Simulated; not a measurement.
CH₃CuN₂⁻, that is Cu(NH3)(CN) with one electron more. Charge -1, multiplicity 2. Geometry r2SCAN-D4/def2-SVP, that of the neutral singlet; atoms count from 1.

Cartesian coordinates in Å:
```
Cu 0.409 -0.417 -0.048
N -0.943 0.963 0.112
H -1.468 1.095 -0.757
H -0.543 1.874 0.352
H -1.633 0.748 0.839
C 1.681 -1.715 -0.200
N 2.497 -2.548 -0.298
```

The highest occupied level of the charge -1 doublet lies above zero (up to 1.08 eV). Energy differences disagree on whether the electron is bound (positive means bound): 0.19 eV (vertical, to the charge 0 singlet, at PBE0-D4/def2-TZVPD), but -0.25 eV at LC-ωPBE (ω = 0.10 bohr⁻¹)/def2-TZVP.

Question: Estimate the Mulliken populations from the PBE0/def2-TZVPD orbitals of the program.

Answer: 
| atom | charge (e) | spin (α − β) | d electrons |
| --- | --- | --- | --- |
| Cu1 | -1.60 | 1.08 | 9.79 |
| N2 | 0.25 | -0.56 | – |
| H3 | 0.31 | -0.02 | – |
| H4 | 0.31 | -0.02 | – |
| H5 | 0.31 | -0.02 | – |
| C6 | -0.07 | 0.51 | – |
| N7 | -0.52 | 0.04 | – |
Mulliken values and Mayer orders depend strongly on the basis. With diffuse functions, as here, like atoms can get unlike values, and bond orders can come out too low or too high.

Question: Where does the spin sit?

Answer: Summed by element: Cu 1.08, N -0.52, H -0.07, C 0.51, of 1 unpaired in all. Largest on single atoms: Cu1 1.08, N2 -0.56, C6 0.51.

Question: And the Mayer bond orders between bonded heavy atoms (over 0.3)?

Answer: Cu1–C6 2.51 (1.82 Å); C6–N7 2.16 (1.17 Å). Values over 0.3 also appear between atoms too far apart for a bond (Cu1–N7 0.33 at 2.99 Å); they arise where an orbital or an unpaired electron spreads over both atoms.
